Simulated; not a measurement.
Two members of one family (Series InMe2X), computed with an electronic-structure code in the gas phase; def2 core potentials for In, no spin–orbit coupling. The two geometries come from different levels. Binding counts from free atoms in the multiplicity of their measured ground term, without zero-point energy. A dash marks a value that wasn't run or was left out as unsound. The structures are stationary points that may keep the symmetry of their start. Remarks come from the PBE and PBE0 runs and from stability tests at other levels; not every state was tested. HOMO above LUMO (over both spins in singlets and doublets, within one spin in higher multiplets; at PBE or PBE0), or a gap under 0.15 eV within one spin, warns that the state may not be the lowest or that an electron is smeared out.

First: InMe2(OH) (singlet, charge 0, PBE-D4/def2-SVP geometry).

| atom | x (Å) | y (Å) | z (Å) |
| --- | --- | --- | --- |
| In1 | -0.213 | -0.112 | 0.113 |
| C2 | 0.697 | 0.805 | 1.855 |
| H3 | 1.802 | 0.759 | 1.813 |
| H4 | 0.329 | 0.280 | 2.756 |
| H5 | 0.385 | 1.868 | 1.907 |
| C6 | 0.271 | -0.274 | -2.008 |
| H7 | 0.320 | 0.739 | -2.453 |
| H8 | -0.493 | -0.872 | -2.539 |
| H9 | 1.261 | -0.758 | -2.123 |
| O10 | -1.945 | -1.010 | 0.715 |
| H11 | -2.414 | -1.424 | -0.035 |

| level | HOMO (eV) | LUMO (eV) | gap (eV) | vertical IE (eV) | vertical triplet (eV) | binding per atom (eV) |
| --- | --- | --- | --- | --- | --- | --- |
| PBE-D4/def2-SVP | -5.87 | -1.33 | 4.54 | – | – | 3.59 |
| PBE-D4/def2-TZVPD | -6.26 | -1.53 | 4.74 | – | – | 3.60 |
| r2SCAN-D4/def2-TZVP | -6.47 | -1.21 | 5.26 | 9.16 | 4.73 | 3.55 |
| PBE0-D4/def2-SVP | -7.35 | -0.64 | 6.71 | – | – | 3.53 |
| PBE0-D4/def2-TZVP | -7.45 | -0.77 | 6.68 | 9.37 | 4.96 | 3.53 |

Remarks: gap within one spin near zero at PBE or PBE0 (+1 doublet), gap within one spin near zero at PBE or PBE0 (triplet).

Second: InMe2(PH2) (singlet, charge 0, PBE0-D4/def2-SVP geometry).

```csv
atom,x (Å),y (Å),z (Å)
In1,-0.0214,-0.1663,-0.0218
C2,-0.6832,0.5569,1.9142
H3,0.1821,0.6989,2.5785
H4,-1.3429,-0.1915,2.3799
H5,-1.2298,1.5064,1.8285
C6,-0.5815,0.7686,-1.8967
H7,-0.1222,0.2626,-2.7575
H8,-0.2704,1.8249,-1.8956
H9,-1.6770,0.7417,-2.0124
P10,1.3382,-2.2929,-0.0846
H11,2.2521,-1.7872,-1.0597
H12,2.1560,-1.9220,1.0274
```

**Question.** Estimate the same table for the second.

**Answer.** 
```csv
level,HOMO (eV),LUMO (eV),gap (eV),vertical IE (eV),vertical triplet (eV),binding per atom (eV)
PBE-D4/def2-SVP,-5.48,-1.77,3.72,–,–,3.33
PBE-D4/def2-TZVPD,-5.61,-1.89,3.73,–,–,3.34
r2SCAN-D4/def2-TZVP,-5.79,-1.63,4.16,8.31,3.71,3.31
PBE0-D4/def2-SVP,-6.53,-1.08,5.45,–,–,3.30
PBE0-D4/def2-TZVP,-6.59,-1.15,5.44,8.42,3.87,3.31
```

Remarks: gap within one spin near zero at PBE or PBE0 (+1 doublet), gap within one spin near zero at PBE or PBE0 (triplet).

Wall times: PBE-D4/def2-SVP single point (2 runs, 11 to 12 atoms), 0.65 to 1.9 s each; PBE0-D4/def2-SVP single point (2 runs, 11 to 12 atoms), 0.85 to 2.9 s each; PBE-D4/def2-TZVPD single point (4 runs, 11 to 12 atoms), 1.8 to 21 s each; PBE-D4/def2-SVP relaxation (11 atoms), 7 s; PBE0-D4/def2-TZVP single point (6 runs, 11 to 12 atoms), 1.6 to 14 s each; r2SCAN-D4/def2-TZVP single point (6 runs, 11 to 12 atoms), 2.2 to 13 s each; PBE0-D4/def2-SVP relaxation (12 atoms), 58 s. They ran on 4 threads of Arm Neoverse V2 or Intel Xeon at 2.5 GHz. Launch command: `dft run in.yaml --threads 4 --pin off --events-out ev --progress --plain --max-ram 3916MiB`. This isn't a like-for-like benchmark. The hosts were shared, so the times are rough. The program was a development build.
